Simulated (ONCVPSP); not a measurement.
## u(r) = r·R(r): atom against pseudo-atom (Po)

Columns: radius, all-electron u(r) and pseudo u(r) of the 5s shell (level -140.82 eV) of polonium in the configuration [Kr] 4d10 4f14 5s2 5p6 5d10 6s2 6p3.5; PBEsol, non-relativistic, ONCV scheme, ONCVPSP 4.0.1.

| r (bohr) | all-electron | pseudo |
| --- | --- | --- |
| 0.088 | 0.0393 | 0.0815 |
| 0.175 | 0.3664 | 0.1798 |
| 0.262 | -0.4624 | 0.3071 |
| 0.350 | -0.7121 | 0.4668 |
| 0.438 | -0.3130 | 0.6476 |
| 0.525 | 0.2793 | 0.8285 |
| 0.612 | 0.7862 | 0.9893 |
| 0.700 | 1.1131 | 1.1104 |
| 0.788 | 1.2597 | 1.1755 |
| 0.875 | 1.2697 | 1.1800 |
| 0.962 | 1.1933 | 1.1294 |
| 1.050 | 1.0686 | 1.0343 |
| 1.138 | 0.9250 | 0.9116 |
| 1.225 | 0.7826 | 0.7792 |
| 1.312 | 0.6500 | 0.6497 |
| 1.400 | 0.5310 | 0.5310 |
| 1.487 | 0.4298 | 0.4298 |
| 1.575 | 0.3439 | 0.3439 |
| 1.662 | 0.2739 | 0.2739 |
| 1.750 | 0.2162 | 0.2162 |
| 1.838 | 0.1698 | 0.1698 |
| 1.925 | 0.1332 | 0.1332 |
| 2.012 | 0.1041 | 0.1041 |
| 2.100 | 0.0809 | 0.0809 |
| 2.188 | 0.0627 | 0.0627 |
| 2.275 | 0.0486 | 0.0486 |

(1) How many radial nodes do the two functions have?

(2) At about which radius was the pseudo-wave matched?

(3) Is the pseudo-wave norm-conserving?

Results:

(1) The all-electron 5s function has n − l − 1 = 4 (the table is too coarse to show those close to the nucleus); the pseudo-wave has 0, since the states of the same l below it are removed with the core.

(2) 1.40 bohr. The columns agree to 0.0005 from 1.31 bohr on; several derivatives are matched, so the curves merge somewhat inside the radius.

(3) Yes: the ONCV scheme keeps the norm inside the radius equal to the all-electron one, which fixes the energy derivative of the logarithmic derivative at the level.

Run time: the ONCVPSP run behind this took 8.3 s on one thread (processor not recorded).
